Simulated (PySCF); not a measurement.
A survey of ³³S NMR shifts

PySCF 2.14.0 with density-fitted response routines calculation with structure optimised with GFN2-xTB and NMR shieldings at PBE0/pcSseg-1/GIAO; non-relativistic Hamiltonian, one computed conformer, rapidly exchanging positions averaged, isolated molecule.

Shieldings were converted by a linear fit to measured shifts: ³³S (scatter 33.3 ppm rms vs sulfate, solution or neat liquid). Occasional misses reach two or three times the rms, and more in compound classes unlike the fitted ones.

Problem. Give the ³³S shifts of `CCC1CSC1`, `C[C@H]1CCSCS1`.

Solution. 
```csv
compound,environment,δ (ppm)
CCC1CSC1,sulfide sulfur,-365
[CH3:1][C@H:2]1[CH2:3][CH2:4][S:5][CH2:6][S:7]1,S7: sulfide sulfur,-238
[CH3:1][C@H:2]1[CH2:3][CH2:4][S:5][CH2:6][S:7]1,S5: sulfide sulfur,-285
```

Problem. Order these by ³³S shift, lowest first.
A. O=[S@@]1OC[C@H](CC(F)(F)F)O1
B. CC(C)(C)C=S
C. CC1=C(F)C[P@](C)(=S)C1
D. CSCC1CC1

Solution. C (-513 ppm, sulfur bonded to P), D (-331 ppm, sulfide sulfur), A (219 ppm, sulfur bonded to 3 O, in a 5-membered ring), B (650 ppm, thione sulfur).

Time and hardware: 6 timed runs behind this (PBE0/pcSseg-1 NMR shielding; inputs of 16 to 19 atoms) took 21 to 69 s of wall time each (median 34 s), on one thread of Arm Neoverse V1 or Intel Xeon at 2.7 GHz (where recorded). Some hosts were shared with other jobs, which can slow a run.
